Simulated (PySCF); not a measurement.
The aim was a calculation of C2H6Be, singlet, geometry from GFN2-xTB (such geometries of metal compounds can be far from the true shape) with HF/6-311G** in PySCF.

Here is a job for PySCF.
```python
from pyscf import gto, scf

mol = gto.M(
    atom='''
Be    0.00743945    0.00179797   -0.02008394
C     1.34325800    0.16961268   -1.09841030
H     2.06285984   -0.64799185   -1.04315004
H     1.93940669    1.06889496   -0.94047812
H     1.05888718    0.21201450   -2.15043463
C    -1.33744142   -0.18725458    1.04331116
H    -1.90774025   -1.10115211    0.87291218
H    -2.07641473    0.61189152    0.97592364
H    -1.07164775   -0.22468519    2.10024171
''',
    basis='6-311g**',
    verbose=4,
    charge=1,
)

mf = scf.RHF(mol)
mf.kernel()
```

It wrote (shortened):

```
Traceback (most recent call last):
  File "input.py", line 3, in <module>
  File "site-packages/pyscf/gto/mole.py", line 119, in M
  File "site-packages/pyscf/gto/mole.py", line 2604, in build
  File "site-packages/pyscf/gto/mole.py", line 2392, in nelec
RuntimeError: Electron number 21 and spin 0 are not consistent
Note mol.spin = 2S = Nalpha - Nbeta, not 2S+1
```

**Question.** Diagnose this run.

**Answer.** The charge was typed as 1. The program stops before any SCF cycle: `RuntimeError: Electron number 21 and spin 0 are not consistent`. Mend: charge=0.
```diff
     basis='6-311g**',
-    charge=1,
 )
```
The mended run converges to -93.89360 Eh.
